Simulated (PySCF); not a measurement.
**Finite-field polarisability of Ar²⁺ (argon, charge +2)**

[Ne] 3s2 3p4, high-spin 3P determinant. Computed with PySCF 2.14 in aug-cc-pV(Q+d)Z (7s6p5d3f2g, 89 functions), with no relativity, point nucleus. Frozen: [Ne]. Energy changes in a uniform field (μhartree):

| axis | F (au) | HF | MP2 | CCSD | CCSD(T) |
| --- | --- | --- | --- | --- | --- |
| x | 0.0064 | -99.636 | -98.555 | -98.128 | -98.106 |
| x | 0.0128 | -398.571 | -394.249 | -392.548 | -392.459 |
| y | 0.0065 | -98.500 | -98.725 | -98.562 | -98.636 |
| y | 0.013 | -394.053 | -394.958 | -394.302 | -394.599 |

By symmetry the remaining axis equals x.

Q: Derive α along x at CCSD(T) from the two fields.

A: With ΔE = −αF²/2 − γF⁴/24, α = −(16 ΔE(F) − ΔE(2F))/(6F²) = 4.790 bohr³.

Q: And the mean polarisability at each level?

A: The components xx, yy, zz at CCSD(T) are 4.790, 4.669, 4.790, the third axis being equal by symmetry to one of the two computed. Means: HF 4.797, MP2 4.766, CCSD 4.749, CCSD(T) 4.750 bohr³.
